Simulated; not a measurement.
Coupled-cluster diagnostics for GaMe2Cl (C₂H₆ClGa).

Geometry of the singlet (PBE-D4/def2-SVP):

```xyz
10

Ga   -0.023    0.229   -0.485
C    -1.305   -1.241   -0.216
H    -2.069   -0.937    0.530
H    -0.790   -2.140    0.181
H    -1.814   -1.497   -1.164
C     1.323    1.004    0.728
H     2.162    0.287    0.851
H     0.889    1.190    1.731
H     1.723    1.949    0.316
Cl   -0.098    1.155   -2.472
```

Correlated methods freeze 16 core orbitals; core or outer-core shells of Ga are correlated, in sets that lack core-valence functions.

Question: Estimate the CCSD(T) correlation energy, the shares of MP2 and (T), T1 and the reference's ⟨S²⟩ for: charge 0, singlet, own geometry in def2-TZVP; and the rough time on 4 threads of Arm Neoverse V2 on a shared host.

Answer: 
```tsv
state	basis	correlation (eV)	MP2 share (%)	(T) share (%)	T1	⟨S²⟩ (pure)	wall time
charge 0, singlet, own geometry	def2-TZVP	-22.578	91.1	3.9	0.011	0.00 (0.00)	45 s
```
Customary marks for T1 are 0.02 (closed shells), 0.045 (open shells) and about 0.05 (3d metals). T1 stays under 0.02 throughout.
